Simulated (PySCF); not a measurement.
An unknown gives this computed stick spectrum. The calculation used TDDFT PBE0/def2-SVPD, vertical, gas phase, core orbitals frozen in the response (PySCF 2.14.0, density-fitted response routines). Geometries: GFN2-xTB, one conformer each.

```tsv
state	λ (nm)	f
S1	223.8	0.0003
S2	216.0	0.036
S3	212.8	0.0010
S4	202.6	0.042
S5	188.0	0.0026
S6	187.3	0.0084
```

Triplets computed (Tamm–Dancoff): 4.56, 4.98 eV.

Question: Which structure fits?
A. `[SiH3][C@@H](F)C[SiH2]F`
B. `C[C@@H](F)[SiH2][SiH2]F`
C. `[SiH3]C#C[SiH2]C(Cl)Cl`

Answer: C. Its S1, at 5.54 eV, is the lowest among the candidates; the nearest of the others has S1 at 6.20 eV. S1 is HOMO-1→LUMO (76%), HOMO→LUMO+1 (9%). Löwdin shares by element: HOMO chlorine 43%, carbon 28% or more (atoms not listed hold the other 29%); LUMO carbon 43% or more, silicon 16% or more, chlorine 9% or more (atoms not listed hold the other 32%). At the same level the other candidates give, for their lowest levels:
- `F[SiH2]C[C@H](F)[SiH3]`: 181 nm (f 0.062); 171 nm (f 0.001); 159 nm (f 0.007); 157 nm (f 0.123); 155 nm (f 0.178); T1 6.50 eV; HOMO -8.12, LUMO -0.02 eV
- `C[C@@H](F)[SiH2][SiH2]F`: 200 nm (f 0.029); 185 nm (f 0.044); 177 nm (f 0.011); 172 nm (f 0.011); 163 nm (f 0.003); T1 5.42 eV; HOMO -8.31, LUMO -0.96 eV

The values belong to the conformer `[SiH3:1][C:2]#[C:3][SiH2:4][CH:5]([Cl:6])[Cl:7]`: C3–Si4–C5–Cl6 -63°.

Cost: 3 timed runs behind this (TDDFT PBE0/def2-SVPD; inputs of 13 to 14 atoms) took 31 to 36 s of wall time each, on one thread of Arm Neoverse V1 or Arm Neoverse V2. The hosts were shared, so the times are rough.
